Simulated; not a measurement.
Rn3+, 83 electrons, occupied as [Xe] 4f14 5d9 6s2 6p4 (not the ground configuration). All-electron calculation, scalar-relativistic Kohn-Sham, r2SCAN, spin-unpolarised, spherical densities, finite nucleus; meta-GGA in the generalised Kohn-Sham scheme; Fermi nuclear charge, rms radius 5.6915 fm. Program: a radial shooting solver on a logarithmic mesh with Libxc functionals.

Unscreened Slater integrals over Kohn-Sham orbitals (eV).

| integral | value |
|---|---|
| F0(6p,6p) | 11.652 |
| F2(6p,6p) | 6.4214 |
| F0(6p,6s) | 12.598 |
| G1(6p,6s) | 8.0250 |
| F0(6p,5d) | 14.134 |
| F2(6p,5d) | 4.7878 |
| G1(6p,5d) | 1.5973 |
| G3(6p,5d) | 1.4705 |
| F0(6p,5p) | 14.499 |
| F2(6p,5p) | 3.9771 |
| G0(6p,5p) | 0.69958 |
| G2(6p,5p) | 0.96232 |
| F0(6s,6s) | 13.961 |
| F0(6s,5d) | 16.424 |
| G2(6s,5d) | 3.0624 |
| F0(6s,5p) | 16.985 |
| G1(6s,5p) | 1.4369 |
| F0(5d,5d) | 23.238 |
| F2(5d,5d) | 12.305 |
| F4(5d,5d) | 8.3248 |
| F0(5d,5p) | 25.315 |
| F2(5d,5p) | 13.124 |
| G1(5d,5p) | 16.234 |
| G3(5d,5p) | 10.196 |
| F0(5p,5p) | 28.213 |
| F2(5p,5p) | 15.267 |

Derived for the open shells (J is the average intra-shell exchange parameter used in DFT+U). 5d: Racah B = F2/49 - 5 F4/441 = 0.1567 eV, C = 35 F4/441 = 0.6607 eV, C/B = 4.22, F4/F2 = 0.677, J = (F2 + F4)/14 = 1.474 eV. 6p: J = F2/5 = 1.284 eV.

The run behind this took 0.2 s of wall time on one thread (processor not recorded).
